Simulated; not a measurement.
All-electron atom: the mercury ion Hg+ in [Xe] 4f14 5d10 6s1. All-electron calculation, scalar-relativistic Kohn-Sham, RPBE, spin-unpolarised, spherical densities, finite nucleus; Fermi nuclear charge, rms radius 5.4648 fm. Program: a radial shooting solver on a logarithmic mesh with Libxc functionals.

Normalised radial functions P(r) = r R(r), r in bohr:

r,6p
0.00218,0.0023
0.002979,0.0038
0.004069,0.0063
0.005559,0.0103
0.007595,0.0165
0.01038,0.0258
0.01418,0.0386
0.01937,0.0543
0.02646,0.0692
0.03614,0.0753
0.04938,0.0596
0.06746,0.0121
0.09216,-0.0580
0.1259,-0.1049
0.172,-0.0663
0.235,0.0595
0.321,0.1525
0.4386,0.0730
0.5991,-0.1355
0.8185,-0.2496
1.118,-0.1138
1.528,0.1940
2.087,0.4748
2.851,0.5854
3.895,0.5089
5.321,0.3067
7.27,0.1140
9.932,0.0240

6p (empty): eigenvalue -7.404 eV, 4 radial nodes at r = 0.0715, 0.206, 0.493, 1.27 bohr, <r> = 3.51 bohr, 90 % of the charge inside 5.26 bohr.

Timing: the run behind this needed 0.17 s of wall time on one thread (processor not recorded).
